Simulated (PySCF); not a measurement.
**One change at a time: excitation energies**

Theory: PySCF 2.14.0, density-fitted response routines, TDDFT PBE0/def2-SVPD, vertical, gas phase, core orbitals frozen in the response. Geometries: GFN2-xTB; one conformer of each isolated species. Triplets are in the Tamm–Dancoff approximation. 'Strongest' means the level of largest summed f among the lowest 8 singlets; it needn't be the same kind of state in each.

Parent: `O=C([SiH3])/C=C\F`, with lowest singlet excitation energy 3.02 eV, mean static polarisability 68.2 au, HOMO–LUMO gap 4.99 eV, LUMO energy -2.13 eV, energy of the strongest computed level 5.86 eV, oscillator strength of the strongest level 0.25. Its spectrum: 3.02 eV (f 0.001); 5.86 eV (f 0.249); 6.17 eV (f 0.001); 6.40 eV (f 0.008); 6.50 eV (f 0.000).

Shifts from the parent:

| change | SMILES | Δ S1 (eV) | Δ α (au) | Δ gap (eV) | Δ LUMO (eV) | Δ strongest (eV) | Δ f (strongest) |
| --- | --- | --- | --- | --- | --- | --- | --- |
| F replaced by Cl | O=C([SiH3])/C=C\Cl | -0.12 | +12.9 | -0.16 | -0.23 | -0.59 | -0.04 |
| terminal F group replaced by H | C=CC(=O)[SiH3] | -0.06 | -0.4 | -0.07 | -0.01 | +0.12 | -0.03 |
| CH2 inserted into a C-C bond | O=C([SiH3])C/C=C\F | +0.53 | +12.5 | +0.65 | +0.79 | +0.72 | -0.16 |
| H2 added to a C-C multiple bond | O=C([SiH3])CCF | +0.38 | -0.4 | +0.56 | +0.69 | +0.85 | -0.12 |
| H on Si replaced by C2H5 | CC[SiH2]C(=O)/C=C\F | -0.02 | +23.4 | -0.04 | +0.09 | -0.02 | 0.00 |

**Question.** Predict the same shifts for this change: ring closed by a new C-Si bond (`O=C1C=C(F)[SiH2]1`).

**Answer.** Δ lowest singlet excitation energy +0.39 eV, Δ mean static polarisability -4.5 au, Δ HOMO–LUMO gap +0.31 eV, Δ LUMO energy +0.40 eV, Δ energy of the strongest computed level +0.31 eV, Δ oscillator strength of the strongest level -0.14. Spectrum: 364 nm (f 0.001); 241 nm (f 0.002); 235 nm (f 0.038); 201 nm (f 0.110); 199 nm (f 0.039). S1 falls most with F replaced by Cl (-0.12 eV), and it rises most with CH2 inserted into a C-C bond (+0.53 eV). S1 is simply the lowest singlet of each species and needn't be the same kind of state throughout. Over these 6 changes the shifts of S1 and of the HOMO–LUMO gap correlate with r = 0.97.

Run times: 7 timed runs behind this (TDDFT PBE0/def2-SVPD; inputs of 9 to 17 atoms) took 44 s to 2 min of wall time each (median 48 s), on one thread of Intel Xeon at 2.5 GHz. The hosts were shared, so the times are rough.
